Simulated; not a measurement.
Input (wB97X-V/def2-TZVP):

Input:
```yaml
crystal:
  periodic: [false, false, false]
  atoms:
    - {symbol: Be, position_ang: [-0.00000000, -0.00000000, -1.30998949]}
    - {symbol: Be, position_ang: [0.00000000, 0.00000000, 1.30998949]}
basis:
  gaussian:
    orbitals: def2-TZVP
hamiltonian:
  xc: {name: wB97X-V}
relax: {f_tol: 0.003, max_steps: 100}
```

Output:

```
Functional definition: wB97X-V
integrals: 0.01 GiB planned
282 factors; their error is unknown
integrals: 0.05 GiB planned
144 factors; integrals over basis functions are off by at most 2.6e-5 eV
mean field: 0.09 GiB planned
mean field evaluation 1: about -797.8902 eV, gradient 2.7e0 eV
mean field evaluation 2: about -797.9706 eV, gradient 1.0e0 eV
mean field evaluation 4: about -797.9811 eV, gradient 6.9e-2 eV
mean field evaluation 8: about -797.9777 eV, gradient 2.2e-3 eV
mean field -797.97767436 eV, -29.3251386440 hartree, gradient 2.2e-5 eV, S^2 0.000000; 0 other end points of the search recorded, 0 dependent functions left out
the calculation of the forces begins
reference -797.97767249 eV, -29.3251385754 hartree; 4, 4 occupied and 34, 34 virtual orbitals, 282 factors
relax step   1: F+E_penalty+E_count = -797.97767436 eV  Δ(F+E_penalty+E_count) = +0.000e0 eV  max|allowed force component| = 1.462e-1 eV/Å  Δτ_max = 0.0000 Å  (22 SCF iters, accepted)
these checks for a lower state are left out or cut short: starts, cluster_reference, orbital_swaps, neighbouring_geometries, increment
integrals: 0.01 GiB planned
282 factors; their error is unknown
integrals: 0.05 GiB planned
144 factors; integrals over basis functions are off by at most 2.6e-5 eV
mean field: 0.09 GiB planned
mean field evaluation 16: about -797.9847 eV, gradient 1.2e-5 eV
mean field -797.98468207 eV, -29.3253961728 hartree, gradient 1.5e-5 eV, S^2 0.000000; 0 other end points of the search recorded, 0 dependent functions left out
the calculation of the forces begins
reference -797.98468019 eV, -29.3253961037 hartree; 4, 4 occupied and 34, 34 virtual orbitals, 282 factors
relax step   2: F+E_penalty+E_count = -797.98468207 eV  Δ(F+E_penalty+E_count) = -7.008e-3 eV  max|allowed force component| = 1.003e-1 eV/Å  Δτ_max = 0.0287 Å  (26 SCF iters, accepted)
these checks for a lower state are left out or cut short: starts, cluster_reference, orbital_swaps, neighbouring_geometries, increment
integrals: 0.01 GiB planned
282 factors; their error is unknown
integrals: 0.05 GiB planned
144 factors; integrals over basis functions are off by at most 2.7e-5 eV
mean field: 0.09 GiB planned
mean field -797.99375721 eV, -29.3257296780 hartree, gradient 8.5e-6 eV, S^2 0.000000; 0 other end points of the search recorded, 0 dependent functions left out
the calculation of the forces begins
reference -797.99375530 eV, -29.3257296078 hartree; 4, 4 occupied and 34, 34 virtual orbitals, 282 factors
relax step   3: F+E_penalty+E_count = -797.99375721 eV  Δ(F+E_penalty+E_count) = -9.075e-3 eV  max|allowed force component| = 2.315e-2 eV/Å  Δτ_max = 0.0803 Å  (27 SCF iters, accepted)
these checks for a lower state are left out or cut short: starts, cluster_reference, orbital_swaps, neighbouring_geometries, increment
integrals: 0.01 GiB planned
282 factors; their error is unknown
integrals: 0.05 GiB planned
144 factors; integrals over basis functions are off by at most 2.7e-5 eV
mean field: 0.09 GiB planned
mean field evaluation 32: about -797.9948 eV, gradient 1.2e-5 eV
mean field -797.99477574 eV, -29.3257671082 hartree, gradient 2.6e-5 eV, S^2 0.000000; 0 other end points of the search recorded, 0 dependent functions left out
the calculation of the forces begins
reference -797.99477381 eV, -29.3257670373 hartree; 4, 4 occupied and 34, 34 virtual orbitals, 282 factors
relax step   4: F+E_penalty+E_count = -797.99477574 eV  Δ(F+E_penalty+E_count) = -1.019e-3 eV  max|allowed force component| = 2.007e-3 eV/Å  Δτ_max = 0.0435 Å  (25 SCF iters, accepted)
these checks for a lower state are left out or cut short: starts, cluster_reference, orbital_swaps, neighbouring_geometries, increment
integrals: 0.01 GiB planned
282 factors; their error is unknown
integrals: 0.05 GiB planned
144 factors; integrals over basis functions are off by at most 2.7e-5 eV
mean field: 0.09 GiB planned
mean field -797.99478600 eV, -29.3257674850 hartree, gradient 8.9e-6 eV, S^2 0.000000; 0 other end points of the search recorded, 0 dependent functions left out
the calculation of the forces begins
reference -797.99478407 eV, -29.3257674141 hartree; 4, 4 occupied and 34, 34 virtual orbitals, 282 factors
relax step   5: F+E_penalty+E_count = -797.99478600 eV  Δ(F+E_penalty+E_count) = -1.026e-5 eV  max|allowed force component| = 4.920e-4 eV/Å  Δτ_max = 0.0041 Å  (22 SCF iters, accepted)
integrals: 0.01 GiB planned
282 factors; their error is unknown
integrals: 0.05 GiB planned
144 factors; integrals over basis functions are off by at most 2.7e-5 eV
mean field: 0.09 GiB planned
mean field -797.99478600 eV, -29.3257674850 hartree, gradient 1.1e-5 eV, S^2 0.000000; 1 other end points of the search recorded, 0 dependent functions left out
the calculation of the forces begins
reference -797.99478407 eV, -29.3257674141 hartree; 4, 4 occupied and 34, 34 virtual orbitals, 282 factors
Total energy: -797.99478407 eV, -29.3257674141 hartree
Atom 0 at    -0.000000    -0.000000    -1.466549 Å, force    -0.000000    -0.000000    -0.000492 eV/Å
Atom 1 at     0.000000     0.000000     1.466549 Å, force     0.000000    -0.000000     0.000492 eV/Å
Dipole moment:    -0.000000     0.000000     0.000000 e Å
```
